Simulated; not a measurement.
Complexes of Cu with 10 d electrons: binding per atom (eV) at several levels, gas phase, relaxed structures. Binding counts from free atoms in the multiplicity of their measured ground term, without zero-point energy. Names give formal oxidation states. A dash marks a value that wasn't run or was left out as unsound. The structures are stationary points that may keep the symmetry of their start. Remarks come from the PBE and PBE0 runs and from stability tests at other levels; not every state was tested.

| species | state | geometry | PBE-D4/def2-SVP | PBE-D4/def2-TZVP | PBE0-D4/def2-SVP | PBE0-D4/def2-TZVP | ωB97M-V/def2-TZVP | remarks |
| --- | --- | --- | --- | --- | --- | --- | --- | --- |
| Cu(PH3)(OMe) (CH6CuOP) | singlet | PBE0-D4/def2-SVP | 3.31 | 3.27 | 3.20 | 3.17 | 3.21 | – |
| Cu(NH3)(SiH3) (CuSiNH6) | singlet | PBE0-D4/def2-TZVP | 3.01 | 2.97 | 2.94 | 2.91 | 2.97 | – |
| Cu(AsH3)Ph (C6H8AsCu) | singlet | r2SCAN-D4/def2-SVP | 4.45 | 4.37 | 4.34 | 4.27 | – | restricted SCF unstable in HF |
| Cu(C2H4)Br (C2H4BrCu) | singlet | PBE0-D4/def2-SVP | 3.83 | 3.75 | 3.74 | 3.67 | – | – |
| Cu(acac)(SMe2) (C7H13CuO2S) | singlet | PBE-D4/def2-SVP | 4.38 | 4.31 | 4.27 | 4.21 | 4.19 | – |
| Cu(AsMe3)(CN) (C4H9AsCuN) | singlet | r2SCAN-D4/def2-SVP | 4.03 | 3.99 | 3.93 | 3.90 | 3.90 | – |
| Cu(NCMe)(SH) (C2H4CuNS) | singlet | PBE-D4/def2-SVP | 4.09 | 4.02 | 3.93 | 3.88 | 3.88 | – |
| Cu(CO)F (CuCOF) | singlet | B3LYP-D4/def2-TZVP | 4.72 | 4.59 | 4.31 | 4.24 | 4.30 | – |
| Cu(acnac)(C2H2) (C7H10CuNO) | singlet | PBE-D4/def2-SVP | 4.63 | 4.55 | 4.49 | 4.41 | – | restricted SCF unstable in HF |
| Cu(C2H4)(OH) (C2H5CuO) | singlet | PBE0-D4/def2-SVP | 3.92 | 3.86 | 3.77 | 3.73 | 3.75 | – |

Estimate the column for r2SCAN-D4/def2-TZVP.

Cu(PH3)(OMe) (CH6CuOP) 3.23; Cu(NH3)(SiH3) (CuSiNH6) 2.96; Cu(AsH3)Ph (C6H8AsCu) 4.26; Cu(C2H4)Br (C2H4BrCu) 3.72; Cu(acac)(SMe2) (C7H13CuO2S) 4.22; Cu(AsMe3)(CN) (C4H9AsCuN) 3.90; Cu(NCMe)(SH) (C2H4CuNS) 3.91; Cu(CO)F (CuCOF) 4.41; Cu(acnac)(C2H2) (C7H10CuNO) 4.42; Cu(C2H4)(OH) (C2H5CuO) 3.80.

Cost: 125 timed runs behind this (inputs of 4 to 24 atoms) took 0.5 to 75 s of wall time each (median 7.5 s), on 2 to 4 threads of various AMD EPYC, Arm Neoverse and Intel Xeon processors, plus one NVIDIA H100 GPU for 33 of the runs. For example: PBE-D4/def2-SVP single point (10 runs, 4 to 24 atoms), 0.5 to 5.5 s each on 2 to 4 threads, plus one NVIDIA H100 GPU for one of the runs; PBE0-D4/def2-SVP relaxation (3 runs, 8 to 10 atoms), 9 to 25 s each on 4 threads. The times give a sense of scale, and aren't a controlled comparison. The hosts and some GPUs were shared, so the times are rough. The program was a development build.
